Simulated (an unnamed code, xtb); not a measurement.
# CHFSiSn: which of two structures lies lower

Structure a: a singlet given by its coordinates. Structure b: a singlet given by its coordinates. Both are isolated molecules in the gas phase, relaxed with B3LYP-D3(BJ)/def2-SVP.

a (Å):

```xyz
5

C    -0.5683   -0.1563    0.6128
F     0.7356   -0.6959   -1.9978
Si   -1.5334    0.7719    1.6424
Sn   -0.4218    0.7977   -1.4139
H     0.0557   -1.0356    0.4240
```

Close contacts (Å): C1–Si3 1.69, C1–Sn4 2.24, F2–Sn4 1.98, C1–H5 1.09.

b (Å):

```xyz
5

C     0.5365   -0.3133   -0.3862
F    -1.3365    1.4223   -0.6949
Si   -0.8651   -0.1164   -1.5056
Sn    0.4250    1.3368    0.8479
H     1.2645   -1.1331   -0.3838
```

Close contacts (Å): C1–Si3 1.80, C1–Sn4 2.06, F2–Si3 1.80, F2–Sn4 2.34, Si3–Sn4 3.05, C1–H5 1.10.

Q: Which of the two would you expect CCSD(T)/def2-TZVP electronic energies to favour?

A: Structure b; the calculation gives E(b) − E(a) = −0.613 eV.

Level by level:

| level | geometry | E(b) − E(a) (eV) | departure from the last row (eV) | job, with rough time for the two |
| --- | --- | --- | --- | --- |
| B3LYP-D3(BJ)/def2-SVP | B3LYP-D3(BJ)/def2-SVP | −0.699 | −0.086 | optimisation, 71 s |
| HF/def2-TZVP | B3LYP-D3(BJ)/def2-SVP | −0.653 | −0.040 | part of the CCSD(T) run |
| MP2/def2-TZVP | B3LYP-D3(BJ)/def2-SVP | −0.635 | −0.022 | part of the CCSD(T) run |
| CCSD(T)/def2-TZVP | B3LYP-D3(BJ)/def2-SVP | −0.613 |  | single point, 2.8 min |

None of the levels shown reverses the order. The largest departure from CCSD(T)/def2-TZVP is that of B3LYP-D3(BJ)/def2-SVP, 0.086 eV. Levels run at GFN2-xTB geometries aren't shown.

With harmonic frequencies from B3LYP-D3(BJ)/def2-SVP (ideal gas, rigid rotor, one conformer each, 298.15 K, 1 atm): on the last row, ΔE + ΔZPE = −0.590, ΔH = −0.606, ΔG = −0.559 eV.

The correlated steps freeze 11 core orbitals; the filled d shell of Sn is correlated, in a basis made for valence electrons. Atoms past krypton carry core potentials in the def2 sets and no spin–orbit term is included. Programs: unnamed code; the last row on 1 thread of Arm Neoverse V1 on a shared host.
